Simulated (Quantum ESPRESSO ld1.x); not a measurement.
Results of a calculation; reference values are marked as such.
Problem. The table gives one normalised radial function P(r) = r R(r) (large component) of Fr66+ in [Ar] 3d3 (r in bohr). Level of theory: Dirac Kohn-Sham, relativistic LDA (MacDonald-Vosko exchange, VWN5 correlation), spin-unpolarised, spherical densities, point nucleus; open shells fill j = l - 1/2 first (ld1.x of Quantum ESPRESSO 7.5).

r	P
0.0007275	0.0100
0.0009175	0.0154
0.001166	0.0241
0.001471	0.0369
0.001855	0.0564
0.002339	0.0857
0.002974	0.1316
0.00375	0.1976
0.00473	0.2944
0.005965	0.4337
0.007583	0.6385
0.009562	0.9119
0.01206	1.2746
0.01521	1.7340
0.01933	2.3003
0.02438	2.8944
0.03075	3.4520
0.03878	3.8506
0.0493	3.9475
0.06217	3.6340
0.0784	2.9331
0.09887	2.0084
0.1247	1.1195
0.1585	0.4661
0.1999	0.1437
0.2521	0.0294
0.3179	0.0036
0.4042	0.0002
0.5097	0.0000
0.6428	0.0000
0.8107	0.0000

Which n and l does it have? It may be an empty orbital.

Solution. n = 2, l = 1: the number of nodes gives n - l - 1 = 0, the rise at small r points to l (this Dirac orbital starts as r^gamma with gamma = sqrt((l + 1)^2 - (Z/c)^2) = 1.90; the j = 3/2 orbital of l + 1 starts with the same power, but with a smaller coefficient, and then steepens), and the extent must fit the shell. The curve is that of 2p3/2; the two j differ most near the nucleus, where j = l - 1/2 has the larger amplitude, and in heavy atoms j = l - 1/2 is also the more compact. 2p3/2: eigenvalue -19776.2 eV, 0 radial nodes, <r> = 0.0593 bohr, 90 % of the charge inside 0.0962 bohr.

Time and hardware: the calculation behind this took 0.81 s (wall time) on one thread (processor not recorded).
